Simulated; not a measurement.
Basis-set series for C3H7ClSi (`C[C@H]1[SiH2][C@@H]1Cl`). Charge 0, multiplicity 1. The structure was optimised at the PBE0-D4/def2-TZVP level.

```
functional       basis  functions  energy (Eh)  HOMO (eV)  LUMO (eV)
   PBE0-D4    def2-SVP        113   -867.44679      -6.79       0.23
   PBE0-D4  def2-TZVPP        275   -867.83622      -6.87      -0.22
   ωB97M-V    def2-SVP        113   -867.73990      -8.91       2.18
   ωB97M-V  def2-TZVPP        275   -868.13525      -9.01       1.50
```

(1) Give the rows for def2-QZVPP. (Best estimate.)

## Answers

(1) Computed: 
```json
{"functional": "PBE0-D4", "basis": "def2-QZVPP", "functions": "521", "energy (Eh)": "-867.86635", "HOMO (eV)": "-6.90", "LUMO (eV)": "-0.34"}
{"functional": "ωB97M-V", "basis": "def2-QZVPP", "functions": "521", "energy (Eh)": "-868.16387", "HOMO (eV)": "-9.04", "LUMO (eV)": "1.18"}
```

Positive LUMOs are unbound and depend on the basis.

Wall times of runs on this molecule (12 atoms): PBE0-D4/def2-SVP single point, 1.4 s; B97M-V/def2-TZVPP single point, 13 s; PBE0-D4/def2-TZVP relaxation, 41 s; PBE0-D4/def2-TZVP vibrational analysis, 11 min. They ran on 4 threads (processor not recorded). The program was a development build.
